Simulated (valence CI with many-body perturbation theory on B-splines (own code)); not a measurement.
## E1 line list for Ds⁷⁷⁺

Level of theory: configuration interaction combined with many-body perturbation theory (CI+MBPT): five valence electrons over a frozen Dirac-Fock core [Ar] 3d10, radial functions for each j: 9 s, 9 p, 8 d, 6 f, 3 g, 1 h, with the one-electron correlation potential Σ1 (screened to all orders), the two-electron term Σ2, the three-electron term Σ3, Breit, model QED; selected single and double excitations, second order for the rest (own B-spline code, finite nucleus).

The last digits are not significant, and no measured levels were compared; by estimate large intervals hold to a few tenths of a per cent, small ones and those within an open d or f shell to about a per cent. Among the levels kept, up to 600 cm⁻¹ of a level comes from second order outside the variational space, and about a tenth of that is noise between levels of different J, which matters for small intervals.

Lines 201 to 243 of 243 in falling wavelength, among levels below 1651.9 eV, chosen from the strongest by gf and those to the six lowest levels. Wavelengths and rates use the calculated energies. Electric multipoles are in the length gauge, E1 and E2 with the static RPA response of the core. Weak lines are less certain than strong ones. Lines between different terms over intervals too small for the method are left out, as are lines whose strength nearly cancels. Where a level lies close to another of its J and parity, the split of strength between their lines is uncertain. The highest levels of a list are the least certain.

Levels are named by their leading jj configuration (3d3/2^4 stands for four electrons in 3d with j = 3/2), which in mixed levels can hold well under half, so a name can repeat and another be missing. Letters in brackets count levels of one name in rising energy.

```csv
λ vac (Å),Upper,Lower,A (s⁻¹),S (a.u.) with core polarisation,S without
11.02,(4s^2 4p1/2 4d3/2 4d5/2) J=7/2 [a],(4s^2 4p1/2^2 4d5/2) J=5/2,9.15e+09,4.83e-05,5.03e-05
10.99,(4s^2 4p1/2 4d3/2 4d5/2) J=5/2 [a],(4s^2 4p1/2^2 4d5/2) J=5/2,9.68e+11,3.80e-03,3.97e-03
10.98,(4s^2 4p1/2 4p3/2 4d3/2) J=5/2 [a],(4s^2 4p1/2^2 4p3/2) J=3/2,9.31e+09,3.65e-05,3.82e-05
10.96,(4s^2 4p1/2 4p3/2 4d3/2) J=3/2 [a],(4s^2 4p1/2^2 4p3/2) J=3/2,1.82e+12,4.73e-03,4.94e-03
10.96,(4s^2 4p1/2 4p3/2 4d3/2) J=1/2 [a],(4s^2 4p1/2^2 4p3/2) J=3/2,1.69e+09,2.19e-06,2.34e-06
10.93,(4s^2 4p1/2 4d3/2 4d5/2) J=3/2 [a],(4s^2 4p1/2^2 4d5/2) J=5/2,4.25e+11,1.10e-03,1.14e-03
10.91,(4s^2 4p1/2 4d3/2^2) J=5/2,(4s^2 4p1/2^2 4d3/2) J=3/2,1.51e+13,5.79e-02,6.05e-02
10.76,(4s^2 4p1/2 4p3/2 4f5/2) J=5/2 [a],(4s^2 4p1/2^2 4d5/2) J=5/2,4.32e+11,1.60e-03,1.67e-03
10.76,(4s^2 4p1/2 4p3/2 4f5/2) J=7/2 [a],(4s^2 4p1/2^2 4d5/2) J=5/2,6.32e+11,3.11e-03,3.26e-03
10.74,(4s^2 4p1/2 4p3/2 4f5/2) J=7/2 [b],(4s^2 4p1/2^2 4d5/2) J=5/2,2.44e+13,1.19e-01,1.25e-01
10.74,(4s^2 4p1/2 4p3/2 4f5/2) J=3/2 [a],(4s^2 4p1/2^2 4d5/2) J=5/2,3.63e+11,8.87e-04,9.27e-04
10.72,(4s^2 4p1/2 4p3/2 4f5/2) J=5/2 [b],(4s^2 4p1/2^2 4d5/2) J=5/2,1.91e+13,6.97e-02,7.29e-02
10.64,(4s^2 4p1/2 4p3/2 4d3/2) J=5/2 [b],(4s^2 4p1/2^2 4p3/2) J=3/2,3.76e+13,1.34e-01,1.40e-01
10.62,(4s^2 4p1/2 4p3/2 4f5/2) J=3/2 [b],(4s^2 4p1/2^2 4d5/2) J=5/2,1.28e+13,3.03e-02,3.17e-02
10.60,(4s^2 4p1/2 4d3/2^2) J=1/2,(4s^2 4p1/2^2 4d3/2) J=3/2,3.65e+13,4.30e-02,4.49e-02
10.60,(4s^2 4p1/2 4p3/2 4d3/2) J=3/2 [b],(4s^2 4p1/2^2 4p3/2) J=3/2,5.62e+13,1.32e-01,1.38e-01
10.59,(4s^2 4p1/2 4p3/2 4d3/2) J=1/2 [b],(4s^2 4p1/2^2 4p3/2) J=3/2,4.39e+13,5.14e-02,5.38e-02
10.57,(4s^2 4p1/2 4d3/2 4d5/2) J=5/2 [b],(4s^2 4p1/2^2 4d5/2) J=5/2,2.83e+13,9.92e-02,1.04e-01
10.56,(4s^2 4p1/2 4d3/2 4d5/2) J=3/2 [b],(4s^2 4p1/2^2 4d5/2) J=5/2,3.53e+13,8.21e-02,8.59e-02
10.53,(4s^2 4p1/2 4d3/2^2) J=3/2,(4s^2 4p1/2^2 4d3/2) J=3/2,6.86e+13,1.58e-01,1.66e-01
10.48,(4s^2 4p1/2 4d3/2 4d5/2) J=7/2 [b],(4s^2 4p1/2^2 4d5/2) J=5/2,1.99e+13,9.03e-02,9.45e-02
10.20,(4s 4p1/2^2 4p3/2 4d5/2) J=5/2 [a],(4s^2 4p1/2^2 4d3/2) J=3/2,4.11e+06,1.29e-08,1.29e-08
10.11,(4s 4p1/2^2 4p3/2 4d5/2) J=3/2 [a],(4s^2 4p1/2^2 4d3/2) J=3/2,5.80e+11,1.18e-03,1.24e-03
9.964,(4s 4p1/2^2 4p3/2 4d5/2) J=1/2,(4s^2 4p1/2^2 4d3/2) J=3/2,5.99e+10,5.85e-05,6.06e-05
9.936,(4s 4p1/2^2 4p3/2 4d5/2) J=3/2 [b],(4s^2 4p1/2^2 4d3/2) J=3/2,4.09e+09,7.92e-06,8.25e-06
9.902,(4s 4p1/2^2 4p3/2 4d5/2) J=5/2 [b],(4s^2 4p1/2^2 4d3/2) J=3/2,6.47e+09,1.86e-05,1.95e-05
9.554,(4s^2 4p1/2 4d3/2 4d5/2) J=5/2 [a],(4s^2 4p1/2^2 4d3/2) J=3/2,2.07e+09,5.35e-06,5.61e-06
9.554,(4s^2 4p1/2 4p3/2 4d5/2) J=3/2 [a],(4s^2 4p1/2^2 4p3/2) J=3/2,4.07e+10,7.00e-05,7.29e-05
9.529,(4s^2 4p1/2 4p3/2 4d5/2) J=5/2 [a],(4s^2 4p1/2^2 4p3/2) J=3/2,4.75e+10,1.22e-04,1.27e-04
9.513,(4s^2 4p1/2 4d3/2 4d5/2) J=3/2 [a],(4s^2 4p1/2^2 4d3/2) J=3/2,3.92e+10,6.66e-05,6.97e-05
9.492,(4s^2 4p1/2 4d3/2 4d5/2) J=1/2,(4s^2 4p1/2^2 4d3/2) J=3/2,1.22e+07,1.03e-08,1.11e-08
9.420,(4s^2 4p1/2 4p3/2 4d5/2) J=5/2 [b],(4s^2 4p1/2^2 4p3/2) J=3/2,6.59e+09,1.63e-05,1.72e-05
9.385,(4s^2 4p1/2 4p3/2 4f5/2) J=5/2 [a],(4s^2 4p1/2^2 4d3/2) J=3/2,6.13e+08,1.50e-06,1.58e-06
9.367,(4s^2 4p1/2 4p3/2 4f5/2) J=3/2 [a],(4s^2 4p1/2^2 4d3/2) J=3/2,3.45e+09,5.60e-06,5.86e-06
9.362,(4s^2 4p1/2 4p3/2 4d5/2) J=3/2 [b],(4s^2 4p1/2^2 4p3/2) J=3/2,9.21e+10,1.49e-04,1.56e-04
9.352,(4s^2 4p1/2 4p3/2 4f5/2) J=5/2 [b],(4s^2 4p1/2^2 4d3/2) J=3/2,1.53e+10,3.72e-05,3.88e-05
9.350,(4s^2 4p1/2 4p3/2 4d5/2) J=1/2,(4s^2 4p1/2^2 4p3/2) J=3/2,1.30e+11,1.05e-04,1.09e-04
9.276,(4s^2 4p1/2 4p3/2 4f5/2) J=3/2 [b],(4s^2 4p1/2^2 4d3/2) J=3/2,2.05e+09,3.24e-06,3.44e-06
9.240,(4s^2 4p1/2 4d3/2 4d5/2) J=5/2 [b],(4s^2 4p1/2^2 4d3/2) J=3/2,3.46e+09,8.09e-06,8.46e-06
9.234,(4s^2 4p1/2 4p3/2 4f5/2) J=1/2,(4s^2 4p1/2^2 4d3/2) J=3/2,2.14e+10,1.66e-05,1.75e-05
9.230,(4s^2 4p1/2 4d3/2 4d5/2) J=3/2 [b],(4s^2 4p1/2^2 4d3/2) J=3/2,1.21e+10,1.88e-05,1.96e-05
7.608,(4s 4p1/2^2 4d3/2^2) J=3/2,(4s^2 4p1/2^2 4p3/2) J=3/2,9.26e+07,8.05e-08,8.91e-08
7.563,(4s 4p1/2^2 4d3/2^2) J=5/2,(4s^2 4p1/2^2 4p3/2) J=3/2,1.95e+10,2.50e-05,2.63e-05
```

The calculation behind this needed 4.2 min of wall time on one thread of Arm Neoverse V1. The host was shared, so the time is rough.
